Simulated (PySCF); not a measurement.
# Sg⁸¹⁺: ionisation energy

Sg⁸¹⁺ [Ar] 3d7 [3d3/2^4 3d5/2^3, M_J = 9/2] → Sg⁸²⁺ [Ar] 3d6 [3d3/2^4 3d5/2^2, M_J = 4], as a difference of total energies. Computed with PySCF 2.14 in an uncontracted even-tempered set (14 s from 34 bohr⁻², ratio 2.8; 13 p from 44 bohr⁻², ratio 2.8; 8 d from 44 bohr⁻², ratio 2.8; 3 f from 150 bohr⁻², ratio 3), with the two-component X2C-1e Hamiltonian. Correlated levels: [Ne] frozen; the 58 highest virtual spinors dropped. "Screened" scales the spin-orbit matrix elements by Boettger's factors to mimic the two-electron term; Breit and QED terms are absent.

```tsv
method	ionisation energy (eV)
GHF (spin-free)	11443.4
GMP2 (spin-free)	11444.4
GHF (screened spin-orbit)	11303.1
GMP2 (screened spin-orbit)	11303.3
```

Breit and QED terms and the two-electron picture change are absent.

The spin-free rows relax to the high-spin LS determinant and lack the spin-orbit shift.

The labels give the starting determinants; with spin-orbit coupling the two ends relaxed to ⟨J²⟩ = 24.75, ⟨L²⟩ = 17.03, ⟨S²⟩ = 2.62 and ⟨J²⟩ = 20.00, ⟨L²⟩ = 14.33, ⟨S²⟩ = 2.84.

For comparison: 11300 ± 160 eV (theoretical estimate listed by NIST; NIST Atomic Spectra Database, ionization energies).
